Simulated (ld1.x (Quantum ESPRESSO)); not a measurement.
**Which change was made? (Ac, TM)**

actinium, norm-conserving Troullier–Martins (Kleinman–Bylander form), made with ld1.x (Quantum ESPRESSO) 7.5 (revPBE, scalar-relativistic). Core [Xe] 4f14 5d10, reference 6s2 6p6 6d1 7s2 7p0. Waves: 6s (bound): rc 1.65 bohr; 6p (bound): rc 2.95 bohr; 5f channel at -0.15 Ry: rc 2.90 bohr; 6d (bound): rc 3.55 bohr. Local part: the d channel. Core correction: none.

Occupied shells without a wave of their own: 7s. They enter only through the test configuration that unscreens the potential.

Cutoffs, loose and tight: the cutoffs (Ry, on a coarse ladder) from which the occupation-weighted sum of valence levels, in a spherical-Bessel basis at the reference potential, stays within 10 and 1 mRy of its value at 400 Ry. They do not see the model core or the augmentation charge, which bear on the density cutoff. Test errors are all-electron minus pseudo excitation energies from the reference, over the configurations 6s2 6p6 6d1 7s1 7p0; 6s2 6p6 6d1 7s0 7p0; 6s2 6p6 6d0 7s0 7p0; 6s2 6p6 6d1 7s0 7p1; 6s2 6p6 6d2 7s0 7p0; 6s1 6p6 6d1 7s2 7p0; 6s2 6p5 6d1 7s2 7p0; variants that change the core or the reference have their own tests. The largest error is taken over the tests solved by every variant that gives reliable tests at all, those not shown here included: 6s2 6p5 6d1 7s2 7p0; 6s2 6p6 6d0 7s0 7p0; 6s2 6p6 6d1 7s0 7p0; 6s2 6p6 6d1 7s0 7p1; 6s2 6p6 6d1 7s1 7p0; 6s2 6p6 6d2 7s0 7p0.

The base gives: outcome: generated, misses its reference levels by 0.97 eV; cutoff, loose: 40 Ry; cutoff, tight: 80 Ry; bound ghosts: none; largest test error (meV): -5041.

After one change the result is: outcome: generated, misses its reference levels by 0.70 eV; cutoff, loose: 30 Ry; cutoff, tight: 50 Ry; bound ghosts: none; largest test error (meV): -3290. Which change was it?
A. all radii scaled by about 0.91 (s 1.50, p 2.68, d 3.22, f 2.62 bohr)
B. all radii scaled by about 1.16 (s 1.92, p 3.44, d 4.12, f 3.38 bohr)
C. all radii scaled by about 1.30 (s 2.14, p 3.82, d 4.60, f 3.76 bohr)
D. all radii scaled by about 1.05 (s 1.74, p 3.10, d 3.74, f 3.06 bohr)
E. all radii scaled by about 0.76 (s 1.26, p 2.24, d 2.70, f 2.20 bohr)

C. The others give: all radii scaled by about 1.05 (s 1.74, p 3.10, d 3.74, f 3.06 bohr) → outcome: generated, misses its reference levels by 1.04 eV; cutoff, loose: 40 Ry; cutoff, tight: 80 Ry; bound ghosts: none; largest test error (meV): -5421 | all radii scaled by about 0.76 (s 1.26, p 2.24, d 2.70, f 2.20 bohr) → outcome: generated, misses its reference levels by 0.28 eV; cutoff, loose: 120 Ry; cutoff, tight: 230 Ry; bound ghosts: none; largest test error (meV): -1385 | all radii scaled by about 1.16 (s 1.92, p 3.44, d 4.12, f 3.38 bohr) → outcome: generated, misses its reference levels by 0.91 eV; cutoff, loose: 35 Ry; cutoff, tight: 70 Ry; bound ghosts: none; largest test error (meV): -4543 | all radii scaled by about 0.91 (s 1.50, p 2.68, d 3.22, f 2.62 bohr) → outcome: generated, misses its reference levels by 0.64 eV; cutoff, loose: 40 Ry; cutoff, tight: 80 Ry; bound ghosts: none; largest test error (meV): -3239.

Run times: 6 timed runs behind this took 2.4 to 3.8 s of wall time each (median 2.6 s), on one thread (processor not recorded).
